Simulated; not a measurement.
Gas-phase electronic energies from the program, PBE0-D4/def2-TZVP geometries. CCSD(T)/CBS is the MP2 limit (def2-TZVPP, def2-QZVPP) plus CCSD(T) − MP2 in def2-TZVPP, frozen cores. This one scheme is used for every species. DFT in def2-TZVPP. B3LYP here is the variant with VWN-RPA as its local correlation; programs differ in this. Each species was taken in one conformer, which may not be the lowest.

`CC[CH](F)[AlH2]` + `NBO` → `OB[NH][AlH2]` + `CCCF`  (ligand exchange at the Al–C bond)

(1) Is it downhill or uphill in electronic energy at CCSD(T)/CBS, and by how much? (An estimate is asked.)

(2) What do these levels give: r2SCAN-D4, ωB97M-V, B2PLYP, PBE, B3LYP, MP2/def2-TZVPP, CCSD/def2-TZVPP, CCSD(T)/def2-TZVPP, HF/def2-QZVPP, MP2/def2-QZVPP, HF/CBS(def2), CCSD/CBS(def2)? (Best estimate.)

Largest T1 diagnostic among the species: 0.012.

Answers

(1) The calculation gave: Downhill: ΔE = -121.2 kJ/mol.

(2) Computed: r2SCAN-D4 -119.6, ωB97M-V -117.1, B2PLYP -121.9, PBE -109.9, B3LYP -117.5, MP2/def2-TZVPP -126.5, CCSD/def2-TZVPP -124.5, CCSD(T)/def2-TZVPP -123.9, HF/def2-QZVPP -131.0, MP2/def2-QZVPP -125.2, HF/CBS(def2) -131.1, CCSD/CBS(def2) -121.8 kJ/mol.

From PBE to PBE0 (25 % exact exchange), in def2-TZVPP and without D4, ΔE moves by −5.0 kJ/mol. In def2-TZVPP, CCSD(T) changes the Hartree–Fock value by +6.6 kJ/mol (the triples alone add +0.6 kJ/mol) and MP2 changes it by +3.9 kJ/mol.

Wall times of runs on species here (7 to 13 atoms): PBE0-D4/def2-TZVPP single point (4 runs), 1.7 to 3.3 s each; PBE0-D4/def2-TZVP vibrational analysis (3 runs), 62 s to 1.8 min each. They ran on 2 to 4 threads of various Arm Neoverse and Intel Xeon processors (where recorded). Some hosts were shared, so the times are rough. The program was a development build.
